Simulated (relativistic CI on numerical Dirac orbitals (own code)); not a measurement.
**Sg51+: q coefficients and field-shift factors**

Computed by Dirac-Coulomb-Breit CI, orbitals from a KLI potential per configuration, derivatives by finite differences, unscaled Slater integrals, QED left out (own radial code, finite nucleus).

Configurations in the expansion (outside the closed core [Ar] 3d10 4p6 4d10): 4s2 4f9, 4s 4f10, 4f11, 4f10 5s, 4f9 5s2. Levels of other configurations are missing.

With x = (α/α₀)² − 1 an excitation energy changes as ω = ω₀ + qx; K = 2q/ω₀ is the relative enhancement. Terms are leading LS components, so labels can repeat. The field-shift factor is F = δν/δ⟨r²⟩ for the transition from the lowest level.

Lowest level 4s2 4f9 4I°_15/2.

```
           Level  ω₀ (cm⁻¹)  q (cm⁻¹)       K  F (GHz/fm²)
 4s2 4f9 4F°_9/2      41557      2470   0.119         2.25
4s2 4f9 4G°_11/2      56998      8529   0.299          4.4
 4s2 4f9 2P°_3/2      74586      2533  0.0679         3.75
 4s2 4f9 2D°_5/2     127561     14550   0.228         8.99
 4s2 4f9 2F°_7/2     148784     34360   0.462           14
4s2 4f9 6H°_13/2     210128    223500    2.13           57
4s2 4f9 6H°_15/2     220564    208400    1.89         54.6
4s2 4f9 6F°_11/2     238988    227000     1.9         59.1
 4s2 4f9 4F°_7/2     245985    223200    1.81         58.4
 4s2 4f9 6F°_9/2     249430    227100    1.82         59.5
4s2 4f9 4K°_17/2     255011    206400    1.62         56.4
4s2 4f9 4M°_21/2     260027    203100    1.56         56.5
4s2 4f9 4L°_19/2     263403    204500    1.55         56.7
 4s2 4f9 4D°_1/2     267423    223700    1.67         59.5
 4s2 4f9 4D°_5/2     273792    226900    1.66         60.6
4s2 4f9 4H°_13/2     291002    215500    1.48         59.8
4s2 4f9 2I°_11/2     297193    215200    1.45         59.8
 4s2 4f9 2H°_9/2     300396    217400    1.45         60.2
 4s2 4f9 4G°_5/2     307270    234400    1.53         63.8
4s2 4f9 2K°_15/2     311413    210500    1.35           60
 4s2 4f9 4P°_3/2     313286    222100    1.42         61.6
 4s2 4f9 2H°_9/2     322012    216000    1.34         61.3
 4s2 4f9 2F°_7/2     323365    221100    1.37         62.1
```

At this charge energies of transitions that change n are usually good to better than 1 %, and those within a shell (Δn = 0) to a few per cent.
